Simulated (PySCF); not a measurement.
# Broadened absorption spectrum of TaCp(OMe)4

Species: TaCp(OMe)4, C9H17O4Ta (singlet state).
Bonds: Ta1–C2, Ta1–C3, Ta1–C4, Ta1–C5, Ta1–C6, Ta1–O12, Ta1–O17, Ta1–O22, Ta1–O27, C2–C3, C2–C6, C3–C4, C4–C5, C5–C6, O12–C13, O17–C18, O22–C23, O27–C28. Hydrogens: H7 on C2; H8 on C3; H9 on C4; H10 on C5; H11 on C6; H14, H15, H16 on C13; H19, H20, H21 on C18; H24, H25, H26 on C23; H29, H30, H31 on C28.

Method used: TDDFT B3LYP/def2-SVPD, vertical, gas phase, core orbitals frozen in the response, def2 core potentials past Kr (PySCF 2.14.0, density-fitted response routines). Isolated species at its PBE0-D3(BJ)/def2-SVP geometry, gas phase. Spin–orbit coupling is left out.

Computed states:

```tsv
state	E (eV)	f
S1	4.17	0.0043
S2	4.19	0.0044
S3	4.50	0.0020
S4	4.80	0.0056
S5	4.81	0.0055
S6	5.09	0.0037
S7	5.12	0.040
S8	5.15	0.043
S9	5.56	0.0034
S10	5.62	0.011
```

Each state is given a Gaussian of 0.4 eV full width at half maximum, with ε(max) = 2.175×10⁸ f / Δν̃ (Δν̃ the width in cm⁻¹). The width is an assumption, not a result. The curve ends short of the highest state used, and states not computed would add to its high-energy end.

**Question.** What does the envelope look like, and where are its maxima?

**Answer.** 
E (eV), ε (L mol⁻¹ cm⁻¹) and a bar:
```
     3.57          1 
     3.62          3 
     3.67          7 
     3.72         15 
     3.77         32 
     3.82         62 
     3.87        111 #
     3.92        182 #
     3.97        273 ##
     4.02        377 ##
     4.07        478 ###
     4.12        558 ###
     4.17        603 ####
     4.22        604 ####
     4.27        567 ###
     4.32        508 ###
     4.37        445 ###
     4.42        400 ##
     4.47        386 ##
     4.52        413 ##
     4.57        487 ###
     4.62        611 ####
     4.67        791 #####
     4.72       1039 ######
     4.77       1379 ########
     4.82       1844 ###########
     4.87       2467 ###############
     4.92       3245 ####################
     4.97       4119 #########################
     5.02       4964 ##############################
```

Maxima: 295 nm (4.20 eV), ε about 610, made up of S1 (47%) and S2 (48%) (ε in L mol⁻¹ cm⁻¹; maxima over ε = 5, shares over 10%). At its high-energy end, 5.02 eV, the curve is still rising (ε about 5000, from S7 and S8).

**Question.** Coming from long wavelengths, where does ε first pass 100 L mol⁻¹ cm⁻¹?

**Answer.** At about 321 nm (3.86 eV), 0.31 eV below S1.

**Question.** On this curve, what absorbance would a 10⁻⁴ mol/L sample give at 308 nm over a 1 cm path?

**Answer.** 308 nm is 4.025 eV, where ε is about 390 L mol⁻¹ cm⁻¹, so A = ε c l ≈ 0.039 (Beer–Lambert, with the gas-phase spectrum and the assumed width).

**Question.** What would ε be at 4.20 eV, the highest of these maxima, with half the width (0.2 eV)?

**Answer.** About 1120 L mol⁻¹ cm⁻¹ against 609, a factor of about 1.8; a lone state at its own centre would give exactly 2.

The TDDFT B3LYP/def2-SVPD run behind this (31 atoms in its input) needed 2.9 min on 2 threads of Intel Xeon 6975P-C, with a peak memory of 3.5 GiB. The host was shared with other jobs, which can slow a run.
